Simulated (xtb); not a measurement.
C₃H₉O₂Si, charge -1, singlet, at a GFN2-xTB geometry (a state made from the parent by changing its charge); GFN2-xTB with ALPB(dmf) (xtb).

xtb was given this input:
```
$ xtb mol.xyz --gfn 2 --chrg -1 --alpb dmf --json

# file mol.xyz
15

C      2.25448555     0.05120584    -0.17381377
O      1.07759142    -0.59164621    -0.46347179
Si    -0.35498896     0.03193566     0.22413356
C     -0.94097293     1.34483251    -1.06799139
C     -1.51329180    -1.45706117    -0.10439502
O     -0.21804898     0.54407629     1.67102667
H      2.28590263     0.36571020     0.87544644
H      3.09944404    -0.62348737    -0.37033015
H      2.38479441     0.95363432    -0.79310480
H     -1.95318039     1.67516891    -0.84418045
H     -0.93425768     0.97435378    -2.09129606
H     -0.30174571     2.22585811    -1.03406564
H     -1.30463526    -2.26700491     0.58903886
H     -2.54351852    -1.14882038     0.05949363
H     -1.44062231    -1.85581587    -1.11210942
```

It wrote (shortened):

```
   ID    Z sym.   atoms
    1    6 C      1, 4, 5
    2    8 O      2, 6
    3   14 Si     3
    4    1 H      7-15

           -------------------------------------------------
          |                Calculation Setup                |
           -------------------------------------------------

           -------------------------------------------------
          |                 G F N 2 - x T B                 |
           -------------------------------------------------

      * Solvation model:               ALPB
        Solvent                        dmf
        Parameter file                 internal GFN2-xTB/ALPB
        Dielectric constant                3.7000E+01
        Reference state                gsolv [1 M gas/solution]
        Free energy shift                  6.0086E-03 Eh       3.7705E+00 kcal/mol
        Temperature                        2.9815E+02 K
        Density                            9.5000E-01 kg/L
        Solvent mass                       7.3100E+01 g/mol
        Interaction kernel             P16
        Born radius scaling (c1)           1.8540E+00
        Born radii integrator          GBOBC
        Born offset                        0.0000E+00 a0       0.0000E+00 AA
        H-bond correction              true
        Ion screening                  false
        Surface tension                    1.0000E-05 Eh       1.5569E+01 dyn/cm
        Grid points                               230 per atom

          ...................................................
          :                      SETUP                      :
          :.................................................:
          :  # basis functions                  39          :
          :  # atomic orbitals                  38          :
          :  # shells                           22          :
          :  # electrons                        38          :
          :  max. iterations                   250          :
          :  Hamiltonian                  GFN2-xTB          :
          :  restarted?                      false          :
          :  GBSA solvation                   true          :
          :  PC potential                    false          :
          :  electronic temp.          300.0000000     K    :
          :  accuracy                    1.0000000          :
          :  -> integral cutoff          0.2500000E+02      :
          :  -> integral neglect         0.1000000E-07      :
[...]
         :: total energy             -21.245777904383 Eh    ::
[...]
    15   1 H        0.925    -0.015     3.330     2.854

 Mol. C6AA /au·bohr⁶  :       2568.371547
 Mol. C8AA /au·bohr⁸  :      69302.474737
 Mol. α(0) /au        :         80.192732

Wiberg/Mayer (AO) data.
largest (>0.10) Wiberg bond orders for each atom

 ---------------------------------------------------------------------------
     #   Z sym  total        # sym  WBO       # sym  WBO       # sym  WBO
 ---------------------------------------------------------------------------
     1   6 C    3.975 --     2 O    1.049     7 H    0.987     9 H    0.980
                             8 H    0.979
     2   8 O    2.075 --     1 C    1.049     3 Si   0.863
     3  14 Si   4.247 --     6 O    1.873     2 O    0.863     4 C    0.798
                             5 C    0.792
     4   6 C    3.939 --    10 H    1.007    12 H    1.005    11 H    1.000
                             3 Si   0.798
     5   6 C    3.943 --    14 H    1.013    13 H    1.008    15 H    1.003
                             3 Si   0.792
     6   8 O    2.024 --     3 Si   1.873
     7   1 H    1.000 --     1 C    0.987
     8   1 H    1.000 --     1 C    0.979
     9   1 H    1.000 --     1 C    0.980
    10   1 H    0.999 --     4 C    1.007
    11   1 H    1.000 --     4 C    1.000
    12   1 H    0.999 --     4 C    1.005
    13   1 H    0.999 --     5 C    1.008
    14   1 H    0.998 --     5 C    1.013
    15   1 H    1.000 --     5 C    1.003
 ---------------------------------------------------------------------------

Topologies differ in total number of bonds
Writing topology from bond orders to xtbtopo.mol

molecular dipole:
                 x           y           z       tot (Debye)
 q only:        0.569      -0.066      -0.693
   full:        0.533      -0.196      -1.451       3.961
molecular quadrupole (traceless):
                xx          xy          yy          xz          yz          zz
 q only:        2.271       0.208       0.285       0.497      -1.344      -2.556
  q+dip:        1.935       0.486       1.470       1.571      -2.692      -3.404
   full:        4.586       1.198       1.557       1.410      -3.668      -6.143

           -------------------------------------------------
          | TOTAL ENERGY              -21.245777904383 Eh   |
          | GRADIENT NORM               0.011354159370 Eh/α |
          | HOMO-LUMO GAP               7.986711281873 eV   |
           -------------------------------------------------

normal termination of xtb
```
